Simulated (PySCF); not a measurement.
## Radial density of Cf⁶¹⁺ (californium, charge +61)

r2SCAN, [Kr] 4d1, 2D determinant. Calculation: PySCF 2.14, in an uncontracted even-tempered set (18 s from 9.5 bohr⁻², ratio 2.5; 14 p from 12 bohr⁻², ratio 2.5; 8 d from 12 bohr⁻², ratio 2.5; 4 f from 50 bohr⁻², ratio 2.7; 3 g from 75 bohr⁻², ratio 2.7); scalar relativity by spin-free X2C-1e.

```tsv
r (bohr)	4πr²ρ (e/bohr)	4πr²(ρα − ρβ)
0.0110	136.9	0.0021
0.0186	131.6	0.0298
0.0312	186.9	0.2588
0.0525	164.0	1.2552
0.0884	160.7	1.9606
0.149	123.5	-0.0114
0.250	54.62	4.6277
0.421	11.37	1.2456
0.707	0.03864	0.0071
```

Densities and radii are taken from the X2C orbitals without a picture-change correction, which distorts them close to the nucleus.

Spin-orbit coupling, absent here, splits the open shell strongly.

**Question.** Where is the radial spin density 4πr²(ρα − ρβ) most negative, and why is it negative at all?

**Answer.** Around r = 0.149 bohr, down to -0.0114 e/bohr: exchange with the open shell polarises the paired shells in an unrestricted calculation.
